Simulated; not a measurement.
Fr2+, 85 electrons, occupied as [Hg] 6p4 5f1 (not the ground configuration).

Calculated with a radial shooting solver on a logarithmic mesh with Libxc functionals: scalar-relativistic Kohn-Sham, LDA (Slater exchange, Perdew-Wang correlation), spin-polarised, spherical densities, finite nucleus; open shells are filled with parallel spins first (spin-orbit coupling, left out, can overturn this in heavy ions); Fermi nuclear charge, rms radius 5.6951 fm.

Energy parts (eV):
| part | energy |
|---|---|
| total | -659448.23 |
| kinetic | 758327.59 |
| electron-nucleus | -1654648.65 |
| Hartree | 248161.25 |
| exchange-correlation | -11288.42 |

Orbitals (lengths in bohr, moments of r in powers of bohr; <r^-3> diverges for s and p1/2):
| orbital | occ. | eigenvalue (eV) | <r> | <r^-3> |
|---|---|---|---|---|
| 1s up | 1 | -101249.9 | 0.01481 | - |
| 1s down | 1 | -101249.8 | 0.01481 | - |
| 2s up | 1 | -18540.46 | 0.06226 | - |
| 2s down | 1 | -18540.43 | 0.06226 | - |
| 2p up | 3 | -15689.96 | 0.05720 | 37560 |
| 2p down | 3 | -15689.92 | 0.05720 | 37560 |
| 3s up | 1 | -4586.351 | 0.1606 | - |
| 3s down | 1 | -4586.290 | 0.1606 | - |
| 3p up | 3 | -3782.597 | 0.1636 | 8911 |
| 3p down | 3 | -3782.533 | 0.1636 | 8911 |
| 3d up | 5 | -3021.484 | 0.1484 | 1039 |
| 3d down | 5 | -3021.428 | 0.1484 | 1039 |
| 4s up | 1 | -1121.837 | 0.3505 | - |
| 4s down | 1 | -1121.761 | 0.3505 | - |
| 4p up | 3 | -858.5584 | 0.3754 | 2271 |
| 4p down | 3 | -858.4790 | 0.3753 | 2271 |
| 4d up | 5 | -572.5712 | 0.3916 | 237.9 |
| 4d down | 5 | -572.4853 | 0.3915 | 237.9 |
| 4f up | 7 | -261.8868 | 0.3972 | 51.13 |
| 4f down | 7 | -261.7891 | 0.3971 | 51.14 |
| 5s up | 1 | -238.9315 | 0.7495 | - |
| 5s down | 1 | -238.6865 | 0.7492 | - |
| 5p up | 3 | -160.8340 | 0.8474 | 488.7 |
| 5p down | 3 | -160.5273 | 0.8466 | 489.6 |
| 5d up | 5 | -74.9958 | 1.035 | 38.45 |
| 5d down | 5 | -74.4698 | 1.030 | 38.77 |
| 5f up | 1 | -8.4541 | 2.628 | 1.359 |
| 5f down | 0 | -7.2256 | 2.850 | 1.276 |
| 6s up | 1 | -45.7400 | 1.731 | - |
| 6s down | 1 | -44.2153 | 1.724 | - |
| 6p up | 3 | -28.5997 | 2.132 | 69.65 |
| 6p down | 1 | -26.9425 | 2.141 | 69.67 |

The highest occupied level is 5f up at -8.454 eV. The spin density at the nucleus is -16.90 e/bohr^3 (1s -1.28, 2s 0.30, 3s -0.06, 4s 0.23, 5s -2.60, 6s -13.49). The electron density at the nucleus is 4.44e+06 e/bohr^3 (large components only). The density falls to 0.001 e/bohr^3 at r = 4.15 bohr. Spin moment in Bohr magnetons: 3.

Timing: the calculation behind this took 0.34 s on one thread (processor not recorded).
